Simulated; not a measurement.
Reactions of C₂H₆BClOSi, SMILES `C=C(O)B([SiH3])Cl`.

Calculated with an electronic-structure code (gas phase, PBE0-D4/def2-TZVP geometries, no zero-point term in ΔE). CCSD(T)/CBS adds triple-zeta CCSD(T) − MP2 to the extrapolated MP2 energy (def2 sets, frozen cores). This one scheme is used for every species. Double bonds are as drawn, so ΔE can hold a change between cis and trans. Functionals use def2-TZVPP. def2 core potentials past Kr. For Br, Ge, In outer-core shells are correlated without core-valence functions, which leaves a few kJ/mol of doubt a bond. Scalar relativity is left out up to krypton. One conformer a species, not always the lowest.

| reaction | CCSD/CBS(def2) (eV) | HF/CBS(def2) (eV) | ωB97M-V (eV) | PBE0-D4 (eV) | CCSD(T)/CBS(def2) (eV) |
| --- | --- | --- | --- | --- | --- |
| `C=C(O)B([SiH3])Cl` + `C=CC(O)F` → `OC(F)B([SiH3])Cl` + `C=CC(=C)O` | 0.20 | 0.17 | 0.21 | 0.17 | 0.21 |
| `C=C(O)B([SiH3])Cl` + `[OH][In]([SH])[Br]` → `[SiH3][O][In]([SH])[Br]` + `C=C(O)BCl` | -1.31 | -1.62 | -1.26 | -1.10 | -1.26 |
| `C=C(O)B([SiH3])Cl` + `O[Si]S` → `[SiH3]O[Si]S` + `C=C(O)BCl` | -1.28 | -1.60 | -1.25 | -1.11 | -1.24 |
| `C=C(O)B([SiH3])Cl` + `CBSCF` → `CBB([SiH3])Cl` + `C=C(O)SCF` | 1.61 | 1.62 | 1.59 | 1.55 | 1.62 |
| `C=C(O)B([SiH3])Cl` + `[SiH3]/C=C/[SiH3]` → `C=C(O)B[SiH3]` + `[SiH3]/C=C\[SiH2]Cl` | 0.00 | 0.00 | 0.00 | 0.01 | 0.00 |
| `C=C(O)B([SiH3])Cl` + `OCCO` → `OCCO[SiH3]` + `C=C(O)BCl` | -1.16 | -1.44 | -1.14 | -0.98 | -1.12 |
| `C=C(O)B([SiH3])Cl` + `C[CH2][GeH3]` → `C[CH]([SiH3])[GeH3]` + `C=C(O)BCl` | -0.20 | -0.22 | -0.21 | -0.13 | -0.20 |
| `C=C(O)B([SiH3])Cl` + `SS` → `C=C(O)SS` + `[SiH3]BCl` | 0.53 | 0.58 | 0.49 | 0.43 | 0.50 |
| `C=C(O)B([SiH3])Cl` + `[OH][Al]([OH])[OH]` → `[OH][Al]([OH])[O][SiH3]` + `C=C(O)BCl` | -1.36 | -1.72 | -1.33 | -1.18 | -1.31 |
| `C=C(O)B([SiH3])Cl` + `CBCl` → `CB([SiH3])Cl` + `C=C(O)BCl` | 0.00 | -0.03 | 0.00 | -0.02 | 0.00 |

Largest T1 diagnostic: 0.015, for `O[Si]S`.

Wall times of runs on species here (4 to 14 atoms): PBE0-D4/def2-TZVPP single point (26 runs), 0.65 to 8.5 s each on 2 to 4 threads, plus one NVIDIA H100 GPU for one of the runs; PBE0-D4/def2-TZVP vibrational analysis (10 runs), 11 s to 7.9 min each on 2 to 4 threads, plus one NVIDIA H100 GPU for one of the runs. They ran on various AMD EPYC, Arm Neoverse and Intel Xeon processors (where recorded). Some hosts and some GPUs were shared, so the times are rough. The program was a development build.
